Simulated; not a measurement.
`[F][Ga]([F])[Cl]` + `O=C/C=C\O` → `[F][Ga-]1([Cl])[O]C=CC=[O+]1` + H–F at 700 K and 1 bar (ligand exchange at a Ga–F bond).

Isolated molecules relaxed with PBE0-D4/def2-TZVP; ΔE leaves out vibrations. CBS: MP2 limit from def2 TZ/QZ plus the TZ coupled-cluster correction, frozen cores. This one scheme is used for every species. For Ga outer-core shells are correlated without core-valence functions, which leaves a few kJ/mol of doubt a bond. Scalar relativity is left out up to krypton. Each species was taken in one conformer, which may not be the lowest.

```json
{"species": "`[F][Ga]([F])[Cl]`", "CCSD(T)/CBS energy (Eh)": "-2583.43598", "H − E (kJ/mol)": "60.9", "S (J/(mol·K))": "377.0"}
{"species": "`O=C/C=C\\O`", "CCSD(T)/CBS energy (Eh)": "-266.88308", "H − E (kJ/mol)": "235.0", "S (J/(mol·K))": "375.8"}
{"species": "`[F][Ga-]1([Cl])[O]C=CC=[O+]1`", "CCSD(T)/CBS energy (Eh)": "-2749.96297", "H − E (kJ/mol)": "255.4", "S (J/(mol·K))": "535.5"}
{"species": "H–F", "CCSD(T)/CBS energy (Eh)": "-100.39570", "H − E (kJ/mol)": "45.2", "S (J/(mol·K))": "198.5"}
```

H − E and S are ideal-gas, rigid-rotor, harmonic terms from PBE0-D4/def2-TZVP, for one conformer and one mirror image of each species. 1 Eh = 2625.50 kJ/mol, R = 8.31446 J/(mol·K).

Problem. By hand: ΔE, ΔH, ΔS and ΔG.

Solution. ΔE = (-2749.96297) + (-100.39570) − (-2583.43598) − (-266.88308) = -0.03961 Eh = -104.0 kJ/mol. Δ(H − E) = 255.4 + 45.2 − 60.9 − 235.0 = 4.7, so ΔH = -99.3 kJ/mol. ΔS = 535.5 + 198.5 − 377.0 − 375.8 = -18.8 J/(mol·K). ΔG = -99.3 − 700 × (-18.8)/1000 = -86.1 kJ/mol.

Problem. By hand: the equilibrium constant, and the temperature at which ΔG would vanish if ΔH and ΔS stayed fixed.

Solution. log₁₀ K = −ΔG/(RT ln 10) = 6.4. ΔG = 0 at ΔH/ΔS = 5282 K, far beyond where these terms or the molecules hold.

ΔH outweighs TΔS. A doubt of 5 kJ/mol in ΔE shifts log₁₀ K by 0.4 here. Other conformers and mirror images would add mixing entropy, several J/(mol·K) or more a flexible species. Modes under 60 cm⁻¹, often nearly free rotors, make the harmonic entropy too high. These are equilibria of isolated gas molecules and say nothing of rates. Largest T1 diagnostic: 0.018 (customary marks: 0.02 for closed shells, 0.045 for open ones).

Wall-clock times of runs on species here (2 to 11 atoms): PBE0-D4/def2-TZVP relaxation (4 runs), 0.76 to 27 s each on 2 threads, plus one NVIDIA H100 GPU for one of the runs; PBE0-D4/def2-TZVP vibrational analysis (4 runs), 1.2 s to 4.3 min each on 2 threads, plus one NVIDIA H100 GPU for one of the runs. The processor was AMD EPYC 7R13 (where recorded). Some hosts and some GPUs were shared, and the program was a development build.
